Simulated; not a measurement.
Reactions of `[BH2][SbH][SiH3]`.

Calculated with an electronic-structure code (gas phase, PBE0-D4/def2-TZVP geometries, no zero-point term in ΔE). CCSD(T)/CBS is the MP2 limit (def2-TZVPP, def2-QZVPP) plus CCSD(T) − MP2 in def2-TZVPP, frozen cores. This one scheme is used for every species. Functionals use def2-TZVPP. Elements past krypton have def2 core potentials. For Sb outer-core shells are correlated without core-valence functions, which leaves a few kJ/mol of doubt a bond. Each species was taken in one conformer, which may not be the lowest.

| reaction | ωB97M-V (kcal/mol) | PBE-D4 (kcal/mol) | r2SCAN-D4 (kcal/mol) | CCSD(T)/CBS(def2) (kcal/mol) |
| --- | --- | --- | --- | --- |
| `[BH2][SbH][SiH3]` + `NB([SiH3])C[SiH3]` → `[SiH3][SbH][SiH3]` + `BCB(N)[SiH3]` | -8.5 | -9.8 | -9.1 | -7.9 |
| `[BH2][SbH][SiH3]` + SiH₄ → `[SiH3][SbH][SiH3]` + BH₃ | -4.1 | -3.6 | -3.4 | -3.9 |
| `[BH2][SbH][SiH3]` + `NBCl` → `BBCl` + `[NH2][SbH][SiH3]` | 47.7 | 46.4 | 47.5 | 47.5 |
| `[BH2][SbH][SiH3]` + H₂ → `[SiH3][SbH2]` + BH₃ | -0.2 | 3.2 | 2.1 | 1.7 |
| `[BH2][SbH][SiH3]` + `CB([SiH3])S` → `[CH3][SbH][SiH3]` + `BB([SiH3])S` | 11.0 | 9.8 | 10.3 | 11.1 |

Largest T1 diagnostic: 0.016, for `BB([SiH3])S`.

Wall times of runs on species here (2 to 15 atoms): PBE-D4/def2-TZVPP single point (14 runs), 0.1 to 6 s each; PBE0-D4/def2-TZVP vibrational analysis (13 runs), 0.15 s to 4.4 min each. They ran on 2 to 4 threads of various AMD EPYC, Arm Neoverse and Intel Xeon processors (where recorded). Some hosts were shared, and the program was a development build.
